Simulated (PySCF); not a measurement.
This PySCF input asks for the NMR shieldings of SMILES [SiH3][CH2][GeH2][CH]1CC1, C$_{4}$H$_{12}$GeSi; the geometry comes from GFN2-xTB.

```python
import basis_set_exchange as bse
import numpy as np
from pyscf import gto, dft
from pyscf.prop import nmr

atoms = """
Si    2.334485   -0.905874    0.161304
C     1.842157    0.612928   -0.865642
Ge   -0.098578    0.738712   -1.199866
C    -1.124967    0.838145    0.460833
C    -1.510159   -0.433329    1.159590
C    -2.557510    0.391785    0.493334
H     1.891095   -2.126683   -0.517797
H     3.794962   -0.922552    0.294511
H     1.726656   -0.827995    1.491881
H     2.362007    0.596137   -1.822756
H     2.161736    1.519655   -0.352059
H    -0.590612   -0.456485   -1.977973
H    -0.394132    1.942286   -2.070860
H    -0.879302    1.672058    1.108906
H    -1.236974   -1.371604    0.696029
H    -1.481629   -0.459294    2.239197
H    -2.992955    0.011579   -0.420185
H    -3.255039    0.940193    1.109897
"""
names = dict.fromkeys(["Si", "C", "Ge", "H"], "pcSseg-1")
basis = {el: gto.basis.parse(bse.get_basis(n, elements=[el], fmt="nwchem")) for el, n in names.items()}
mol = gto.M(atom=atoms, basis=basis, charge=0, verbose=0)
mf = dft.RKS(mol, xc="PBE0")
mf.grids.level = 2
mf.grids.alignment = dft.numint.BLKSIZE   # the property module wants whole blocks of grid points
mf.conv_tol = 1e-9
mf.kernel()

calc = nmr.RKS(mf)   # GIAO
C = mf.mo_coeff
Co = C[:, mf.mo_occ > 0]
resp = mf.gen_response(singlet=True, hermi=2)
def vind(x):   # induced exchange potential for any number of trial vectors
    d = np.einsum("pi,xij,qj->xpq", C, 2 * x.reshape(-1, C.shape[1], Co.shape[1]), Co, optimize=True)
    return np.einsum("xpq,pi,qj->xij", resp(d - d.transpose(0, 2, 1)), C, Co, optimize=True).ravel()
mo1, _ = nmr.rhf.solve_mo1(calc, with_cphf=vind)
sigma = calc.kernel(mo1)
for i, s in enumerate(sigma):   # ppm
    print("%2d %-2s %9.2f" % (i, mol.atom_pure_symbol(i), np.trace(s) / 3))
```

Problem. What does it print?

Solution. 
```
 0 Si    421.07
 1 C     197.04
 2 Ge   1424.69
 3 C     189.89
 4 C     181.48
 5 C     183.60
 6 H      27.77
 7 H      27.48
 8 H      27.53
 9 H      31.79
10 H      31.65
11 H      28.46
12 H      27.19
13 H      31.86
14 H      31.48
15 H      30.96
16 H      31.51
17 H      31.03
```

These numbers come from an equivalent density-fitted implementation of the same equations, which agrees with the script to about 0.01 ppm for H and up to a few tenths of a ppm for heavy atoms, so last digits may differ.

Relativistic effects, spin–orbit coupling among them, are left out; they matter for Ge and for the light atoms bonded to it.

Size and cost of the density-fitted run: 193 basis functions, 27 s wall time on 1 thread of an Arm Neoverse V2, shared host; peak memory 1 GiB.
